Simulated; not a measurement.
A made-up structure of C₂H₅BCl (charge +1), closed shell:

```xyz
9
angstrom
C 0.0179 1.1393 -0.1838
C -0.6668 0.0063 -0.5006
B 0.5443 -0.8913 0.4634
Cl -0.1455 -1.7679 1.7135
H 0.9744 1.3762 -0.6433
H -0.3472 1.8183 0.5834
H -1.6620 -0.1691 -0.1082
H -0.4832 -2.3730 2.8487
H 1.6534 -0.9408 0.0637
```

It is relaxed with PBE-D4/def2-SVP and then PBE0-D4/def2-TZVP. Atoms count as bonded within 1.22 times the sum of their covalent radii (H–H: 0.88 Å). The end point is not checked to be a true minimum.

Task: Does its bonding change? (A judgement: the text doesn't fix the answer.)

Result: By the calculation: No: no bond forms or breaks.

Where it ends: The first stage lowers the energy by 4.16 eV in 12 steps. It ends as C₂H₅BCl ([CH2][CH][BH][ClH]), total charge +1:
```
9
angstrom
C 0.0369 1.2784 -0.3737
C -0.5834 0.2336 0.2140
B 0.2991 -0.7969 0.8175
Cl -0.6344 -2.2507 1.6320
H 1.1196 1.3565 -0.4007
H -0.5181 2.0846 -0.8442
H -1.6688 0.1938 0.2190
H 0.3669 -2.9616 2.0542
H 1.4674 -0.9396 0.9186
```

Labels in which every atom is bracketed show which atoms are joined, not bond orders.

For scale, one of the runs: PBE0-D4/def2-TZVP relaxation, 160 basis functions, launched by `dft run in.yaml --threads 2 --pin off --events-out ev --progress --plain --max-ram 4352MiB`. Hardware: 2 CPU threads of an AMD EPYC 7B13, shared host. Wall time about 18 s.
